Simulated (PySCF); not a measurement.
Identify the unknown among the candidates.

All candidates are C7H9N.

* NMR, other nuclei: isotropic shieldings of nuclei other than C and H, by class: -89 (1 N) ppm [GIAO B97-2/pcSseg-2]
* 1H NMR: chemical shifts (computed TMS as zero) by class: 7.64 (1 H), 7.15 (2 H), 2.61 (6 H) ppm [GIAO B97-2/pcSseg-2]
* Rotational structure: rotational constants A, B, C: 3.572, 1.916, 1.267 GHz [PBE0-D3(BJ)/def2-TZVP]
* 13C NMR: chemical shifts (computed TMS as zero) by class: 166.9 (2 C), 142.0 (1 C), 125.0 (2 C), 27.4 (2 C) ppm [GIAO B97-2/pcSseg-2]
* Dipole: 1.55 D [B97-2/pcSseg-2]

The electronic properties come from PySCF, for the isolated species, density fitting. Levels stand in brackets. Isolated species at its PBE0-D3(BJ)/def2-TZVP geometry, gas phase. NMR values are class means; diastereotopic atoms form classes of their own.

Task: Which candidate is it?
A. `Cc1cccc(C)n1`
B. `CCc1ccccn1`
C. `CCc1cccnc1`

Result: A. It is `Cc1cccc(C)n1`. Numbering: `[CH3:1][c:2]1[cH:3][cH:4][cH:5][c:6]([CH3:7])[n:8]1`. Its formula, C7H9N, gives 4 degrees of unsaturation: 1 ring and 3 π bonds in the structure found (Kekulé form). 7 carbons fall into 4 classes; from least to most shielded: substituted aromatic carbon [C2/C6] (166.9 ppm, 2 C), aromatic CH carbon [C4] (142.0 ppm), aromatic CH carbon [C3/C5] (125.0 ppm, 2 C), benzylic-type carbon [C1/C7] (27.4 ppm, 2 C). Hydrogen classes from least to most shielded: 1 H on an aromatic CH carbon, C4 (7.64 ppm), 2 H on 2 aromatic CH carbons, C3/C5 (7.15 ppm), 6 H on 2 benzylic-type carbons, C1/C7 (2.61 ppm). The other shieldings belong to: -89 ppm, pyridine-type nitrogen [N8]. By its constants the optimised geometry is an asymmetric top.

The others, at the same levels:
- `CCc1ccccn1` fails: it has 7 carbon classes against 4; its computed 13C shifts are 174.3 (1 C), 157.9 (1 C), 142.6 (1 C), 127.6 (1 C), 125.8 (1 C), 38.0 (1 C), 19.8 (1 C) ppm, 1H shifts are 8.87 (1 H), 7.76 (1 H), 7.31 (1 H), 7.19 (1 H), 2.81 (2 H), 1.24 (3 H) ppm and rotational constant A is 4.696 GHz (against 3.572 GHz).
- `CCc1cccnc1` fails: it has 7 carbon classes against 4; its computed 13C shifts are 158.2 (1 C), 155.6 (1 C), 146.8 (1 C), 141.6 (1 C), 128.6 (1 C), 32.3 (1 C), 21.7 (1 C) ppm, 1H shifts are 8.81 (1 H), 8.79 (1 H), 7.67 (1 H), 7.33 (1 H), 2.63 (2 H), 1.18 (3 H) ppm and rotational constant A is 4.710 GHz (against 3.572 GHz).

Each candidate is one conformer, not necessarily the lowest. The conformers computed, where there is a choice (atom-mapped SMILES and torsion angles):
- `[CH3:1][CH2:2][c:3]1[cH:4][cH:5][cH:6][cH:7][n:8]1`: C1–C2–C3–C4 -96°
- `[CH3:1][CH2:2][c:3]1[cH:4][cH:5][cH:6][n:7][cH:8]1`: C1–C2–C3–C4 -81°

Wall time of the runs with 17 atoms in the input: B97-2/pcSseg-2 NMR shielding (3 runs), 2.4 to 3.4 min each; PBE0-D3(BJ)/def2-TZVP geometry optimisation (3 runs), 9.4 to 15 min each. They ran on 2 threads of Intel Xeon at 2.5 GHz. The times give a sense of scale, and aren't a controlled comparison. The hosts were shared with other jobs.
